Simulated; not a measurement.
The numbers below are computed, except where a source is named.
Effect of the nuclear size on the curium ion Cm2+, [Rn] 5f8. Code: a radial shooting solver on a logarithmic mesh with Libxc functionals. Model: Dirac Kohn-Sham, exchange-only LDA, spin-unpolarised, spherical densities, finite nucleus; open shells are shared between the two j in proportion to 2j + 1; Fermi nuclear charge, rms radius 5.8153 fm. The rms radius is varied about that value; shifts are against it.

rms radius (fm)  total energy shift (eV)  density at nucleus (e/bohr^3)  1s1/2 shift (meV)  2s1/2 shift (meV)  5p1/2 shift (meV)  6s1/2 shift (meV)  6p1/2 shift (meV)  5f7/2 shift (meV)  7s1/2 (empty) shift (meV)
4.9197                              -154                      9.584e+06             -58700             -10300              -13.4              -35.7              -2.31               2.05                      -5.09
5.5885                             -39.8                       8.85e+06             -15200              -2680              -3.49              -9.24             -0.601              0.532                      -1.32
5.8153                                 0                      8.632e+06              0.000              0.000              0.000              0.000              0.000              0.000                      0.000
6.3736                               101                       8.15e+06              38400               6760               8.83               23.3               1.52              -1.34                       3.33
6.6178                               146                       7.96e+06              55700               9790               12.8               33.8               2.21              -1.95                       4.82

Slopes of the eigenvalues against <r^2> in GHz/fm^2, as finite differences over the two radii next to the reference (eigenvalue slopes, not the field-shift constants of lines): 1s1/2 1380000, 2s1/2 243000, 5p1/2 317, 6s1/2 838, 6p1/2 54.7, 5f7/2 -48.3, 7s1/2 (empty) 120.

Run times: 5 timed runs behind this took 0.16 to 0.17 s of wall time each (median 0.16 s), on one thread (processor not recorded).
